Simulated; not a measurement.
The sulfur ion S3+, 13 electrons, occupied as [Ne] 3s2 3p1. All-electron calculation, non-relativistic Kohn-Sham, TASK exchange with Perdew-Wang LDA correlation, spin-polarised, spherical densities, point nucleus; open shells are filled with parallel spins first; meta-GGA in the generalised Kohn-Sham scheme. Program: a radial shooting solver on a logarithmic mesh with Libxc functionals.

Unscreened Slater integrals over Kohn-Sham orbitals (hartree). They are taken over the spin-up orbitals.

integral      value
F0(3p,3p)   0.54299
F2(3p,3p)   0.28128
F0(3p,3s)   0.56183
G1(3p,3s)   0.38027
F0(3p,2p)   0.72911
F2(3p,2p)   0.13207
G0(3p,2p)  0.054396
G2(3p,2p)  0.054130
F0(3p,2s)   0.71973
G1(3p,2s)  0.041611
F0(3s,3s)   0.58319
F0(3s,2p)   0.76869
G1(3s,2p)  0.059242
F0(3s,2s)   0.76146
G0(3s,2s)  0.047570
F0(2p,2p)    2.0847
F2(2p,2p)   0.96664
F0(2p,2s)    1.9687
G1(2p,2s)    1.1647
F0(2s,2s)    1.8921

Derived for the open shells (J is the average intra-shell exchange parameter used in DFT+U). 3p: J = F2/5 = 0.05626 hartree.

The calculation behind this took 0.16 s on one thread (processor not recorded).
